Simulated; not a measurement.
The rutherfordium ion Rf4+, configuration [Rn] 5f14. All-electron calculation, scalar-relativistic Kohn-Sham, r2SCAN, spin-polarised, spherical densities, finite nucleus; meta-GGA in the generalised Kohn-Sham scheme; Fermi nuclear charge, rms radius 5.95 fm (estimated from 0.836 A^(1/3) + 0.57 fm). Program: a radial shooting solver on a logarithmic mesh with Libxc functionals.

Normalised radial functions P(r) = r R(r), r in bohr:

```
   r/bohr * 6s, o 5f (the largest magnitude, 1.13, reaches the edge; | marks zero, & curves that meet)
0.0007431                             o *
 0.001154                             o  *
 0.001777                             o  *
  0.00276                             o   *
 0.004251                             o   *
 0.006548                             o  *
  0.01017                             o*
  0.01566                           * o
  0.02412                        *    o
  0.03745                        *    |o
  0.05769                             | &
  0.08958                             |     o *
    0.138                            *|           o
   0.2125                  *          |             o
     0.33                             | o    *
   0.5083          o                  |           *
    0.783  o        *                 |
    1.216    *      o                 |
    1.873                    * o      |
    2.908                            &|
    4.479                             &
```

6s: eigenvalue -117.52 eV, 5 radial nodes at r = 0.0121, 0.0514, 0.133, 0.290, 0.614 bohr, <r> = 1.14 bohr, 90 % of the charge inside 1.62 bohr. 5f: eigenvalue -56.606 eV, 1 radial node at r = 0.344 bohr, <r> = 0.928 bohr, 90 % of the charge inside 1.45 bohr.

Timing: the run behind this took 0.31 s of wall time on one thread (processor not recorded).
